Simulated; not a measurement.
Species: U3+. Configuration: [Rn] 5f3. Calculated with a radial shooting solver on a logarithmic mesh with Libxc functionals: scalar-relativistic Kohn-Sham, PBEsol, spin-polarised, spherical densities, point nucleus; open shells are filled with parallel spins first (spin-orbit coupling, left out, can overturn this in heavy ions). Some entries of the table are withheld. Estimate them.

| orbital | occ. | eigenvalue (hartree) | <r^2> (bohr^2) |
|---|---|---|---|
| 1s down | 1 | -4266.454 | 0.0002613 |
| 1s up | 1 | -4266.454 | 0.0002613 |
| 2s up | 1 | -798.4022 | 0.003906 |
| 2s down | 1 | -798.4019 | 0.003906 |
| 2p up | 3 | -663.0512 | 0.003497 |
| 2p down | 3 | -663.0510 | 0.003497 |
| 3s up | 1 | -202.1982 | 0.02503 |
| 3s down | 1 | -202.1886 | 0.02503 |
| 3p up | 3 | -164.6489 | 0.02687 |
| 3p down | 3 | -164.6389 | 0.02686 |
| 3d up | 5 | -132.1788 | 0.02237 |
| 3d down | 5 | -132.1710 | 0.02237 |
| 4s up | 1 | -52.13212 | 0.1156 |
| 4s down | 1 | -52.12541 | 0.1156 |
| 4p up | 3 | -39.87249 | 0.1351 |
| 4p down | 3 | -39.86672 | 0.1351 |
| 4d up | 5 | -27.57258 | 0.1475 |
| 4d down | 5 | -27.56630 | 0.1475 |
| 4f up | 7 | -14.53282 | 0.1473 |
| 4f down | 7 | -14.52318 | 0.1472 |
| 5s up | 1 | -12.24493 | 0.4974 |
| 5s down | 1 | -12.21194 | 0.4961 |
| 5p up | 3 | -8.46060 | 0.6344 |
| 5p down | 3 | -8.41635 | 0.6322 |
| 5d up | 5 | -4.49108 | 0.8883 |
| 5d down | 5 | -4.43435 | 0.8847 |
| 6s up | 1 | -2.61991 | 2.382 |
| 6s down | 1 | -2.55705 | 2.404 |
| 6p up | 3 | -1.69579 | 3.526 |
| 6p down | 3 | -1.64549 | 3.585 |
| 5f up | 3 | -0.97231 | 2.374 |
| 5f down | 0 | -0.91146 | 2.461 |
| 6d up | 0 | (1) | (2) |
| 7s up | 0 | -0.80523 | 11.77 |
| 6d down | 0 | (3) | (4) |
| 7s down | 0 | -0.78588 | 11.99 |

Answer. 
(1) 6d up eigenvalue (hartree): -0.82907
(2) 6d up <r^2> (bohr^2): 7.174
(3) 6d down eigenvalue (hartree): -0.79968
(4) 6d down <r^2> (bohr^2): 7.413

The calculation behind this took 0.33 s of wall time on one thread (processor not recorded).
